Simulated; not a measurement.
Final energies of ZnH2 in kcal/mol relative to the state "singlet", each level at its own relaxed geometry (unnamed code in def2-TZVP; correlated levels with the program's default frozen cores; open shells unrestricted; singlets unrestricted at PBE, unrestricted at r2SCAN, unrestricted at B3LYP (VWN5), unrestricted at PBE0, unrestricted at CCSD(T)). Multiplicity 5 is not shown (unconverged, doubtful, dissociated or too high). An optimiser finds the nearest stationary point, so a lower structure may exist.

The multiplicity alone is fixed; the levels may sit in different spatial states of the open shells.

CCSD(T) started from a stationary point reached with PBE0/def2-TZVP, and so inherits that basin.

The structure taken as zero, at frozen-core CCSD(T)/def2-TZVP:

```xyz
3

Zn     0.0000     0.0000     0.0000
H      0.2505    -1.5186     0.0890
H     -0.2505     1.5186    -0.0890
```
Charge 0, spin multiplicity 1.

```
state                                                               ends at CCSD(T) as   PBE  r2SCAN  B3LYP (VWN5)  PBE0  CCSD(T)
-------  -----------------------------------------------------------------------------  ----  ------  ------------  ----  -------
singlet                                               bonds of the start, linear (D∞h)   0.0     0.0           0.0   0.0      0.0
triplet  bonds of the start, bent, 61°, with the ligands H···H only 1.74 Å apart (C2v)  68.9    66.9          71.2  69.7     72.8
```

Frozen core orbitals: 5, fewer than the noble-gas cores hold.
